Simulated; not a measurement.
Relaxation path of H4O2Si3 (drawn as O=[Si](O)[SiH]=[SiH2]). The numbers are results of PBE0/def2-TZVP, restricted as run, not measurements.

SMILES: O=[Si](O)[SiH]=[SiH2]
```xyz
9

Si    -2.3276     0.0767     0.0271
O      2.9004    -0.3478    -0.1073
O      1.2458     1.8987     0.5509
Si     1.3450     0.3934     0.1119
Si    -0.5150    -0.7935    -0.2302
H     -2.4115     1.4860     0.4381
H     -3.5552    -0.7010    -0.1970
H      3.7437     0.1898     0.0476
H     -0.4254    -2.2024    -0.6411
```
Charge 0, spin multiplicity 1.

Energy above the end point at the optimiser's evaluations (trial steps that it rejected included):

```
evaluation | kcal/mol
        1 | ############################## 13.88
        2 | ###### 2.55
        3 | # 0.43
        4 |  0.05
        5 |  0.03
        6 |  0.01
        7 |  0.00
        8 |  0.00
```

Distances along the way (Å):

| evaluation | Si1–Si5 | O2–Si4 | O3–Si4 |
|---|---|---|---|
| 1 | 2.03 | 1.74 | 1.57 |
| 2 | 2.17 | 1.69 | 1.55 |
| 3 | 2.16 | 1.65 | 1.53 |
| 5 | 2.14 | 1.63 | 1.52 |
| 6 | 2.14 | 1.63 | 1.52 |
| 8 | 2.14 | 1.63 | 1.52 |

Outcome: the intended bonds are there; probably a shallow saddle point (48i cm⁻¹; another run reaches a lower structure with the same bonds) (Cs). The symmetry of the start probably held the run here. Following the imaginary mode down leads 0.09 kcal/mol lower, to a minimum (same bonds; C1). Another start of this set ends 78.6 kcal/mol lower than that end (bonds 4 H–Si, 4 O–Si, 1 Si–Si; C2v).
